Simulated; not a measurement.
Values are calculated unless marked as measured or tabulated.
Fractional charge and spin in the 7p shell of flerovium: the spin-up occupation runs from 0 to 1 and the spin-down occupation from 0 to 1; the fullest corner is Fl, [Rn] 5f14 6d10 7s2 7p(up 1, down 1). Level of theory: scalar-relativistic Kohn-Sham, LDA (Slater exchange, Perdew-Wang correlation), spin-polarised, spherical densities, finite nucleus; Fermi nuclear charge, rms radius of each element as measured or else 0.836 A^(1/3) + 0.57 fm (a radial shooting solver on a logarithmic mesh with Libxc functionals). Energy (eV) minus the two flat planes that join the four corners (they meet along the diagonal where the two added fractions sum to one electron); zero is where a piecewise linear energy would lie.

down \ up,0,0.25,0.5,0.75,1
0,0.000,-0.623,-0.828,-0.618,0.000
0.25,-0.623,-0.785,-0.538,0.112,-0.543
0.5,-0.828,-0.538,0.149,-0.474,-0.716
0.75,-0.618,0.112,-0.474,-0.684,-0.530
1,0.000,-0.543,-0.716,-0.530,0.000

Corners above the fullest one (they belong to Fl+ and the next ion): (up 1, down 0) 6.238 eV, (up 0, down 1) 6.238 eV, (up 0, down 0) 19.276 eV. With half an added electron in each spin the energy lies 0.149 eV from the planes, and with half an added electron in spin up alone -0.828 eV. The planes are only a guide here: the flat-plane condition holds for ground states with one frontier orbital, while this shell is degenerate and averaged over m.

Timing: 15 timed runs behind this needed 0.35 to 0.38 s of wall time each (median 0.37 s), on one thread (processor not recorded).
